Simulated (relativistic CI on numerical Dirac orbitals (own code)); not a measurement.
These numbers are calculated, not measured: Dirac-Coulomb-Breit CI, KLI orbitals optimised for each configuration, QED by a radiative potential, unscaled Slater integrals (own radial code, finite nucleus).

The strongest absorption lines from the ground level of an ion, among the configurations computed and to levels below about 5250 eV (vacuum wavelength in nm, gf): 0.23635 (0.35), 0.23643 (0.084), 0.23644 (0.63), 0.23709 (0.19), 0.97690 (1.6), 0.99579 (1.8), 1.0199 (0.014), 1.0490 (0.44).

Q: Which ion is it?
A. Lv90+
B. Lv94+
C. Lv92+
D. Fm76+

A: C. Lv92+ has 24 electrons and the ground level 3s²3p⁶3d⁶ ³F4; the strongest line goes to 3s²3p⁵3d⁷ ³F°4. The pattern of lines fixes the number of electrons, and along that sequence the line energies rise steadily with the charge (about as its square where n changes within one kind of shell, about linearly where n is kept but much faster in heavy ions where fine structure, which grows about as Z⁴, sets the gap, and irregularly where shells cross), which fixes Z. Configurations outside the model, such as inner-shell arrays, can give stronger lines. At this charge energies of transitions that change n are usually good to better than 1 %, and those within a shell (Δn = 0) to a few per cent.

LS names give the leading component of a level, which can be under half, so a name can repeat, a term be missing and a line seem to break the LS rules.

Cost: the run behind this took 1.7 s on one thread (processor not recorded).
